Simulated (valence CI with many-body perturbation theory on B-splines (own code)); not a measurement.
Sg XXXV: M1 decay

Method: valence CI with perturbative core correlation (CI+MBPT): four valence electrons over a frozen Dirac-Fock core [Xe] 4f14, radial functions for each j: 9 s, 9 p, 10 d, 8 f, 5 g, 3 h, 1 i, with the one-electron correlation potential Σ1, the two-electron term Σ2, the three-electron term Σ3, Breit, model QED; selected CI, second order for the rest (own B-spline code, finite nucleus).

The last digits are not significant, and no measured levels were compared; by estimate large intervals hold to a few tenths of a per cent, small ones and those within an open d or f shell to about a per cent. The list stops below the first excitations out of the core. Only levels of the ground parity were solved; by the run's estimate the other parity begins above the list, which can be wrong where configurations are misplaced.

Lines 1 to 50 of 105 in falling wavelength, among levels below 927310 cm⁻¹, chosen from the decays that carry over 1 % of a level's rate. Wavelengths and rates use the calculated energies. S is in atomic units (e²a₀⁴ for E2 and M2, e²a₀⁶ for E3), for M1 in squared Bohr magnetons. Weak lines are less certain than strong ones. Lines between different terms over intervals too small for the method are left out, as are lines whose strength nearly cancels. The highest levels of a list are the least certain.

Levels are named by their leading jj configuration (3d3/2^4 stands for four electrons in 3d with j = 3/2), which in mixed levels can hold well under half, so a name can repeat and another be missing. Letters in brackets count levels of one name in rising energy.

```tsv
λ vac (nm)	Upper	Lower	Type	A (s⁻¹)	S (a.u.)
1398	(5d3/2^3 5d5/2) J=3	(5d3/2^3 5d5/2) J=2	M1	3.64e+00	2.58e+00
1085	(5d3/2^2 5d5/2^2) J=6	(5d3/2^2 5d5/2^2) J=5	M1	5.21e+00	3.21e+00
767.6	(5d3/2^3 5d5/2) J=3	(5d3/2^3 5d5/2) J=4	M1	1.60e+01	1.88e+00
272.4	(5d3/2^3 5d5/2) J=2	(5d3/2^3 5d5/2) J=1	M1	5.92e+02	2.22e+00
249.8	(5d3/2^2 5d5/2^2) J=2 [d]	(5d3/2^2 5d5/2^2) J=2 [c]	M1	4.97e+02	1.44e+00
144.3	(5d3/2^2 5d5/2^2) J=2 [d]	(5d3/2^2 5d5/2^2) J=2 [b]	M1	2.87e+02	1.60e-01
96.76	(5d3/2^2 5d5/2^2) J=2 [d]	(5d3/2^2 5d5/2^2) J=3 [a]	M1	5.58e+02	9.36e-02
82.28	(5d3/2^2 5d5/2^2) J=0 [b]	(5d3/2^2 5d5/2^2) J=1	M1	8.12e+03	1.68e-01
66.86	(5d3/2 5d5/2^3) J=4 [a]	(5d3/2^2 5d5/2^2) J=4 [c]	M1	4.52e+03	4.51e-01
66.05	(5d3/2 5d5/2^3) J=3 [a]	(5d3/2^2 5d5/2^2) J=4 [c]	M1	6.76e+03	5.05e-01
65.10	(5d3/2 5d5/2^3) J=1 [b]	(5d3/2^2 5d5/2^2) J=0 [b]	M1	2.40e+04	7.37e-01
64.05	(5d3/2 5d5/2^3) J=2 [a]	(5d3/2^2 5d5/2^2) J=2 [d]	M1	5.44e+03	2.65e-01
61.96	(5d3/2 5d5/2^3) J=3 [b]	(5d3/2^2 5d5/2^2) J=2 [d]	M1	8.88e+03	5.48e-01
61.59	(5d3/2 5d5/2^3) J=3 [a]	(5d3/2^2 5d5/2^2) J=2 [c]	M1	5.71e+03	3.46e-01
56.57	(5d5/2^4) J=4	(5d3/2 5d5/2^3) J=3 [c]	M1	9.37e+03	5.66e-01
55.15	(5d3/2^2 5d5/2^2) J=2 [a]	(5d3/2^3 5d5/2) J=3	M1	5.84e+03	1.82e-01
53.06	(5d3/2^2 5d5/2^2) J=2 [a]	(5d3/2^3 5d5/2) J=2	M1	5.44e+04	1.51e+00
52.51	(5d3/2 5d5/2^3) J=3 [b]	(5d3/2^2 5d5/2^2) J=4 [c]	M1	2.99e+03	1.12e-01
52.39	(5d3/2^2 5d5/2^2) J=4 [a]	(5d3/2^3 5d5/2) J=3	M1	2.14e+04	1.03e+00
52.18	(5d3/2 5d5/2^3) J=3 [a]	(5d3/2^2 5d5/2^2) J=2 [b]	M1	7.72e+03	2.85e-01
51.93	(5d3/2 5d5/2^3) J=1 [b]	(5d3/2^2 5d5/2^2) J=2 [d]	M1	5.96e+04	9.29e-01
51.75	(5d3/2^2 5d5/2^2) J=3 [a]	(5d3/2^3 5d5/2) J=3	M1	1.19e+05	4.27e+00
51.60	(5d3/2 5d5/2^3) J=3 [a]	(5d3/2^2 5d5/2^2) J=4 [b]	M1	1.75e+04	6.22e-01
51.47	(5d3/2 5d5/2^3) J=3 [c]	(5d3/2^2 5d5/2^2) J=2 [d]	M1	2.18e+04	7.70e-01
51.01	(5d3/2 5d5/2^3) J=4 [a]	(5d3/2^2 5d5/2^2) J=3 [b]	M1	5.16e+03	2.29e-01
50.98	(5d3/2 5d5/2^3) J=2 [a]	(5d3/2^2 5d5/2^2) J=2 [c]	M1	1.31e+04	3.22e-01
49.91	(5d3/2^2 5d5/2^2) J=3 [a]	(5d3/2^3 5d5/2) J=2	M1	8.42e+04	2.72e+00
49.65	(5d3/2 5d5/2^3) J=3 [b]	(5d3/2^2 5d5/2^2) J=2 [c]	M1	5.05e+03	1.60e-01
49.23	(5d3/2 5d5/2^3) J=1 [a]	(5d3/2^2 5d5/2^2) J=2 [b]	M1	1.67e+04	2.22e-01
49.21	(5d3/2 5d5/2^3) J=2 [b]	(5d3/2^2 5d5/2^2) J=2 [d]	M1	1.02e+04	2.26e-01
49.05	(5d3/2^2 5d5/2^2) J=4 [a]	(5d3/2^3 5d5/2) J=4	M1	1.84e+05	7.24e+00
48.94	(5d3/2^3 5d5/2) J=1	(5d3/2^4) J=0	M1	2.04e+05	2.65e+00
47.69	(5d5/2^4) J=4	(5d3/2 5d5/2^3) J=3 [b]	M1	2.84e+04	1.03e+00
47.36	(5d3/2 5d5/2^3) J=5	(5d3/2^2 5d5/2^2) J=4 [b]	M1	8.70e+04	3.77e+00
47.03	(5d3/2 5d5/2^3) J=4 [a]	(5d3/2^2 5d5/2^2) J=5	M1	1.82e+04	6.33e-01
46.20	(5d3/2 5d5/2^3) J=1 [a]	(5d3/2^2 5d5/2^2) J=1	M1	1.10e+05	1.20e+00
45.98	(5d3/2^2 5d5/2^2) J=5	(5d3/2^3 5d5/2) J=4	M1	1.01e+05	4.00e+00
45.24	(5d3/2^2 5d5/2^2) J=3 [b]	(5d3/2^3 5d5/2) J=3	M1	2.91e+04	6.99e-01
45.22	(5d3/2^2 5d5/2^2) J=1	(5d3/2^3 5d5/2) J=2	M1	1.88e+05	1.93e+00
44.93	(5d3/2 5d5/2^3) J=5	(5d3/2^2 5d5/2^2) J=6	M1	4.43e+04	1.64e+00
44.77	(5d3/2 5d5/2^3) J=3 [c]	(5d3/2^2 5d5/2^2) J=4 [c]	M1	1.08e+05	2.50e+00
44.67	(5d3/2 5d5/2^3) J=4 [a]	(5d3/2^2 5d5/2^2) J=3 [a]	M1	9.76e+04	2.90e+00
44.42	(5d3/2^2 5d5/2^2) J=4 [b]	(5d3/2^3 5d5/2) J=3	M1	4.06e+04	1.19e+00
44.41	(5d3/2^2 5d5/2^2) J=2 [a]	(5d3/2^3 5d5/2) J=1	M1	2.83e+05	4.60e+00
44.37	(5d3/2 5d5/2^3) J=6	(5d3/2^2 5d5/2^2) J=6	M1	8.86e+04	3.73e+00
44.36	(5d3/2 5d5/2^3) J=2 [a]	(5d3/2^2 5d5/2^2) J=2 [b]	M1	9.63e+04	1.56e+00
44.31	(5d3/2 5d5/2^3) J=3 [a]	(5d3/2^2 5d5/2^2) J=3 [a]	M1	1.59e+05	3.59e+00
44.28	(5d3/2^2 5d5/2^2) J=0 [a]	(5d3/2^3 5d5/2) J=1	M1	4.65e+05	1.50e+00
44.21	(5d3/2 5d5/2^3) J=4 [a]	(5d3/2^2 5d5/2^2) J=4 [a]	M1	2.92e+05	8.41e+00
44.20	(5d3/2 5d5/2^3) J=4 [b]	(5d3/2^2 5d5/2^2) J=4 [c]	M1	6.73e+04	1.94e+00
```

The calculation behind this took 2.5 min of wall time on one thread of Intel Xeon at 2.6 GHz (Ice Lake). The host was shared, so the time is rough.
